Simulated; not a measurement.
C2H7BO2S can be A, `COB(S)OC`, or B, `BSC(O)OC`.

Gas-phase electronic energies from the program, PBE0-D4/def2-TZVP geometries. CCSD(T)/CBS adds triple-zeta CCSD(T) − MP2 to the extrapolated MP2 energy (def2 sets, frozen cores). Functionals use def2-TZVPP. B3LYP here is the variant with VWN-RPA as its local correlation; programs differ in this. Each species was taken in one conformer, which may not be the lowest.

Question: Which is lower in electronic energy at CCSD(T)/CBS, and by how much? (Best estimate.)

Answer: The calculation gave: A, by 315.7 kJ/mol.

Question: Give E(B) − E(A) in kJ/mol with B3LYP, PBE-D4, B3LYP-D4, CCSD(T)/def2-TZVPP, B2PLYP, CCSD/def2-TZVPP, ωB97M-V. (Estimate.)

Answer: Computed: B3LYP 317.6, PBE-D4 294.3, B3LYP-D4 315.6, CCSD(T)/def2-TZVPP 316.9, B2PLYP 319.6, CCSD/def2-TZVPP 323.5, ωB97M-V 315.7. None reverses the order clearly.

Largest T1 diagnostic: 0.014.

In def2-TZVPP, CCSD(T) changes the Hartree–Fock value by −23.3 kJ/mol (the triples alone add −6.6 kJ/mol) and MP2 changes it by −19.8 kJ/mol. From PBE to PBE0 (25 % exact exchange), in def2-TZVPP and without D4, E(B) − E(A) moves by +11.9 kJ/mol.

Wall times of runs on species here (13 atoms): PBE0-D4/def2-TZVPP single point (2 runs), 2.4 to 4 s each; PBE0-D4/def2-TZVP relaxation (2 runs), 30 to 59 s each. They ran on one NVIDIA H100 GPU, with 2 threads of AMD EPYC 7R13. The hosts and some GPUs were shared with other jobs. The program was a development build.
